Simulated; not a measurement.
Species: Au XLVI. Configuration: [Ar] 3d10 4s2 4p4 (the NIST ground configuration). All-electron calculation, Dirac Kohn-Sham, PBE, spin-unpolarised, spherical densities, finite nucleus; open shells are shared between the two j in proportion to 2j + 1; Fermi nuclear charge, rms radius 5.4371 fm. Program: a radial shooting solver on a logarithmic mesh with Libxc functionals.

Normalised radial functions P(r) = r R(r) (large component), r in bohr:

r,3d5/2,4p1/2
0.001475,0.0001,0.0397
0.001875,0.0002,0.0516
0.002365,0.0004,0.0670
0.003006,0.0007,0.0883
0.003821,0.0015,0.1173
0.004858,0.0029,0.1565
0.006176,0.0057,0.2091
0.007851,0.0110,0.2784
0.009981,0.0211,0.3674
0.01269,0.0400,0.4769
0.01613,0.0744,0.6027
0.0205,0.1352,0.7312
0.02607,0.2390,0.8342
0.03287,0.4009,0.8658
0.04179,0.6560,0.7679
0.05312,1.0169,0.4789
0.06753,1.4746,-0.0159
0.08585,1.9698,-0.6279
0.1091,2.3791,-1.1259
0.1387,2.5390,-1.1856
0.1764,2.3266,-0.5825
0.2242,1.7665,0.5436
0.285,1.0621,1.6150
0.3595,0.4926,1.9832
0.457,0.1548,1.5330
0.5809,0.0305,0.7540
0.7385,0.0033,0.2234
0.9388,0.0002,0.0358
1.193,0.0000,0.0027

3d5/2: eigenvalue -4328.3 eV, 0 radial nodes, <r> = 0.166 bohr, 90 % of the charge inside 0.255 bohr. 4p1/2: eigenvalue -2494.6 eV, 2 radial nodes at r = 0.0671, 0.201 bohr, <r> = 0.359 bohr, 90 % of the charge inside 0.513 bohr.

Time and hardware: the run behind this needed 0.14 s of wall time on one thread (processor not recorded).
